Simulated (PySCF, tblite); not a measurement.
Isomers of C7H11N3, one GFN2-xTB conformer each. Single-point energies are computed at PBE0/pcSseg-1 (PySCF, gas phase, no added dispersion term), electronic only.

Question: Rank them by PBE0/pcSseg-1 energy, lowest first (kJ/mol).
A. `[CH3:1][CH2:2][c:3]1[cH:4][n:5][n:6][n:7]1[CH:8]1[CH2:9][CH2:10]1` with C1–C2–C3–C4 -101°, N6–N7–C8–C9 45°
B. `[cH:1]1[cH:2][n:3][n:4]([CH:5]2[CH2:6][CH2:7][CH2:8][CH2:9]2)[n:10]1` with N3–N4–C5–C6 132°, N4–C5–C6–C7 129°, C5–C6–C7–C8 -32°, C6–C7–C8–C9 43°, C7–C8–C9–C5 -38°
C. `[CH2:1]=[CH:2][CH2:3][n:4]1[cH:5][n:6][n:7][c:8]1[CH2:9][CH3:10]` with C1–C2–C3–N4 -129°, C2–C3–N4–C5 -94°, N7–C8–C9–C10 -95°
D. `[CH2:1]=[CH:2][c:3]1[cH:4][n:5][n:6][n:7]1[CH2:8][CH2:9][CH3:10]` with C1–C2–C3–C4 3°, N6–N7–C8–C9 -98°, N7–C8–C9–C10 66°
E. `[CH3:1][c:2]1[cH:3][n:4][c:5]([CH:6]([CH3:7])[CH3:8])[n:9][n:10]1` with N4–C5–C6–C7 61°
F. `Cc1cnncc1N(C)C`
G. `[CH2:1]=[CH:2][c:3]1[n:4][n:5][n:6]([CH2:7][CH3:8])[c:9]1[CH3:10]` with C1–C2–C3–N4 0°, N5–N6–C7–C8 -96°
H. `C(C)(C)(c1nnncc1)C`

Answer: B (0.0), E (28.3), C (58.3), G (63.2), F (83.7), D (86.3), A (108.2), H (121.6).

As drawn, the highest has a quaternary carbon, which the lowest lacks. Neighbours about 10 kJ/mol apart or less (C=CCn1cnnc1CC and C=Cc1nnn(CC)c1C; Cc1cnncc1N(C)C and C=Cc1cnnn1CCC) can change places with a better method, another conformer or zero-point energy. GFN2-xTB itself gives, in the same order: 0.0, 75.6, 81.9, 103.3, 91.0, 117.7, 103.7, 153.5. Both levels put the same isomer lowest; measured from each level's own lowest isomer, the values differ by up to 47.3 kJ/mol (Cc1cnc(C(C)C)nn1: 75.6 against 28.3).

Question: Which frontier levels, dipoles and rotational constants go with these structures?

Answer: 
```
          SMILES  HOMO (eV, PBE0/pcSseg-1)  LUMO (eV)  dipole (D)       A, B, C (MHz)
c1cnn(C2CCCC2)n1                     -7.45       0.10        0.66  3482, 904.8, 884.4
Cc1cnc(C(C)C)nn1                     -6.62      -1.83        2.63  3474, 801.6, 760.2
   C=CCn1cnnc1CC                     -6.99      -0.43        6.18   1737, 1165, 798.7
 C=Cc1nnn(CC)c1C                     -6.37      -0.33        5.06  2910, 889.4, 731.3
  Cc1cnncc1N(C)C                     -6.17      -0.78        6.06   2167, 1189, 818.0
   C=Cc1cnnn1CCC                     -6.84      -1.23        4.60   1887, 1121, 806.2
  CCc1cnnn1C1CC1                     -7.12       0.11        4.92   1857, 1260, 841.2
CC(C)(C)c1ccnnn1                     -6.95      -1.68        5.08   2696, 1010, 874.9
```

Question: What happens when harmonic zero-point energies from GFN2-xTB frequencies are added?

Answer: 
```tsv
SMILES	ZPE (kJ/mol)	electronic (kJ/mol)	with ZPE (kJ/mol)
c1cnn(C2CCCC2)n1	466.9	0.0	0.0
Cc1cnc(C(C)C)nn1	451.6	28.3	13.0
C=CCn1cnnc1CC	454.3	58.3	45.7
C=Cc1nnn(CC)c1C	452.0	63.2	48.2
Cc1cnncc1N(C)C	453.1	83.7	69.9
C=Cc1cnnn1CCC	455.1	86.3	74.5
CCc1cnnn1C1CC1	458.5	108.2	99.9
CC(C)(C)c1ccnnn1	452.3	121.6	107.0
```

The zero-point energies span 15.3 kJ/mol. The order is unchanged.

Question: As an exercise, what shares would exp(−E/RT) give at 2000 K from these electronic energies alone (no entropy, no degeneracies)?

Answer: RT = 16.629 kJ/mol: c1cnn(C2CCCC2)n1 80.0 %, Cc1cnc(C(C)C)nn1 14.6 %, C=CCn1cnnc1CC 2.4 %, C=Cc1nnn(CC)c1C 1.8 %, Cc1cnncc1N(C)C 0.5 %, C=Cc1cnnn1CCC 0.4 %, CCc1cnnn1C1CC1 0.1 %, CC(C)(C)c1ccnnn1 0.1 %.

Wall time of the runs with 21 atoms in the input, where recorded: PBE0/pcSseg-1 NMR shielding in PySCF (8 runs), 39 s to 2.3 min each. They ran on one thread of various Arm Neoverse processors (where recorded). The times give a sense of scale. Some hosts were shared with other jobs, which can slow a run.
